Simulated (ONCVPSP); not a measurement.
## Ce (Z = 58): ONCV pseudisation with PBE, scalar-relativistic reference atom.

cerium, optimised norm-conserving Vanderbilt (ONCV), made with ONCVPSP 4.0.1 (PBE, scalar-relativistic). Core [Kr] 4d10 5s2, reference 4f1 5p6 5d1 6s2. Waves: 6s: rc 2.95 bohr, ncon 4, nbas 7, qcut 2.7 1/bohr, 2 projectors, debl 2.8 Ha; 5p: rc 2.10 bohr, ncon 4, nbas 7, qcut 5.3 1/bohr, 2 projectors, debl 2.7 Ha; 5d: rc 3.75 bohr, ncon 3, nbas 8, qcut 4.6 1/bohr, 3 projectors, debl 3.3 Ha; 4f: rc 1.50 bohr, ncon 4, nbas 9, qcut 10.9 1/bohr, 2 projectors, debl 1.4 Ha. Local part: polynomial inside 1.05 bohr (lpopt 4, dvloc0 6 Ha). Core correction: Teter function fitted to the true core (icmod 2), fcfact 0.7.

All-electron outer shells of the reference configuration (PBE, scalar-relativistic, ld1.x):

```csv
shell,level (eV),outermost node (bohr),outermost maximum (bohr)
5s,-40.59,0.75,1.37
5p,-23.22,0.81,1.55
4f,-5.38,–,0.71
6s,-3.74,1.82,3.72
5d,-3.06,0.92,2.15
```

Does this generation succeed?

No. ONCVPSP 4.0.1 stopped with "optimize: ERROR ps0norm > uunorm, code will stop": the continuity conditions at rc already need more norm inside rc than the all-electron wave has, so norm conservation cannot be met. It happened in the s channel.

Cost: the ONCVPSP run behind this lasted 0.55 s of wall time on one thread (processor not recorded).
